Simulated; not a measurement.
## Energy profile

The step: CH₅AlO₂ ([CH3][Al]([OH])[OH]) → AlHO₂ ([O][Al][OH]) + CH₄; bonds formed: C2–H4; bonds broken: Al1–C2, O3–H4 (atoms numbered as in the saddle structure below).

```
9
angstrom
Al -0.8622 0.2342 -0.4808
C 1.0669 -0.3921 0.2524
O -0.5200 -0.3498 -1.9575
H 0.5826 -0.5316 -0.9347
O -1.6987 0.9693 0.7759
H 1.9910 -0.8715 -0.0761
H 0.6731 -0.9982 1.0735
H 1.3451 0.6007 0.6189
H -2.5781 1.3393 0.7285
```

Electronic energies by CCSD(T) at an estimated basis limit (MP2 extrapolated from triple and quadruple zeta, plus CCSD(T) − MP2 in triple zeta), on PBE0-D4/def2-TZVP structures; CH5AlO2, closed shell; no counterpoise correction. Basis: def2-TZVPP and def2-QZVPP; cores frozen in the correlated methods. Extrapolation: Hartree–Fock as exp(−7.88 √X), correlation as X^−2.97.

Question: Give the profile in eV, counted from the start structure. (An estimate is asked for; the value comes from the calculation.)

Answer: Computed:
```csv
point,eV
start structure,0.000
saddle,3.034
end structure,2.509
"separated: AlHO2 (linked as [O][Al][OH]; Al1, O3, O5, H9; singlet) + CH4 (C2, H4, H6, H7, H8; singlet)",2.620
```

T1 diagnostic: at most 0.024. The start structure is not quite a true minimum (one mode of 32i cm⁻¹).

For scale, one of the runs: CCSD(T)/def2-TZVPP, 205 basis functions, launched by `dft run in.yaml --threads 4 --pin off --events-out ev --progress --plain --max-ram 9574MiB`. Hardware: 4 CPU threads of an Arm Neoverse V2, shared host. Wall time 42 s; peak host memory 2.7 GiB.
